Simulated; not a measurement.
Ionisation ladder of holmium, from Ho XLV to Ho LXVI. Each ion is in the ground configuration listed by NIST, and IE = E(next ion) - E(this ion). Calculated with a radial shooting solver on a logarithmic mesh with Libxc functionals: Dirac Kohn-Sham, PBE, spin-unpolarised, spherical densities, point nucleus; open shells are shared between the two j in proportion to 2j + 1.

species,configuration,E (hartree),"IE, Delta-SCF (eV)",<r> HOMO (bohr),"IE, NIST (eV)",kind,error (eV)
Ho XLV,[Ar] 3d5,-11079.2699,3614.5,0.194,3592,theory,+22.5
Ho XLVI,[Ar] 3d4,-10946.4377,3734.6,0.192,3760,theory,-25.4
Ho XLVII,[Ar] 3d3,-10809.1926,3856.1,0.191,3880,theory,-23.9
Ho XLVIII,[Ar] 3d2,-10667.4841,3978.9,0.189,4009,theory,-30.1
Ho XLIX,[Ar] 3d1,-10521.2633,4102.9,0.188,4131,theory,-28.1
Ho L,[Ar],-10370.4828,4551.2,0.212,4469,theory,+82.2
Ho LI,[Ne] 3s2 3p5,-10203.2295,4662.6,0.211,4576,theory,+86.6
Ho LII,[Ne] 3s2 3p4,-10031.8836,4774.4,0.210,4693,theory,+81.4
Ho LIII,[Ne] 3s2 3p3,-9856.4268,4886.7,0.208,4802,theory,+84.7
Ho LIV,[Ne] 3s2 3p2,-9676.8453,4999.1,0.207,5135,theory,-135.9
Ho LV,[Ne] 3s2 3p1,-9493.1317,5111.5,0.206,5258,theory,-146.5
Ho LVI,[Ne] 3s2,-9305.2878,5515.4,0.207,5494,theory,+21.4
Ho LVII,[Ne] 3s1,-9102.6017,5623.4,0.206,5611,theory,+12.4
Ho LVIII,[Ne],-8895.9466,12821.3,0.0783,12495,theory,+326.3
Ho LIX,[He] 2s2 2p5,-8424.7726,13130.0,0.0778,12790,theory,+340.0
Ho LX,[He] 2s2 2p4,-7942.2541,13440.6,0.0772,13116,theory,+324.6
Ho LXI,[He] 2s2 2p3,-7448.3219,13752.7,0.0767,13417,theory,+335.7
Ho LXII,[He] 2s2 2p2,-6942.9213,14065.6,0.0762,14639,theory,-573.4
Ho LXIII,[He] 2s2 2p1,-6426.0189,14378.6,0.0757,14998,theory,-619.4
Ho LXIV,[He] 2s2,-5897.6134,15503.7,0.0834,15448,theory,+55.7
Ho LXV,[He] 2s1,-5327.8623,15763.2,0.0831,15745.8,theory,+17.4
Ho LXVI,[He],-4748.5749,64085,0.0206,63772.4,theory,+312.7

Reference values: NIST Atomic Spectra Database (exp. = measured, semi-emp. = semi-empirical, theory = theoretical value adopted there). The ionisation energy per charge of the ion left behind rises most, in proportion, at Ho LXVI ([He]), from 242.51 to 970.99 eV. Spin polarisation and multiplet splitting are left out, so open shells lie too high by an amount that depends on their filling. Sharing an open shell by 2j + 1 raises it above the true ground level by a part of the spin-orbit splitting, which enters the differences from NIST. Nuclear size, the Breit interaction and QED, all absent here, shift the 1s and 2s values of heavy ions.

Beside tabulated values, note that spin-unpolarised runs miss the spin-polarisation part of the exchange energy of open shells.

Timing: 23 timed runs behind this needed 0.02 to 0.07 s of wall time each (median 0.04 s), on one thread (processor not recorded).
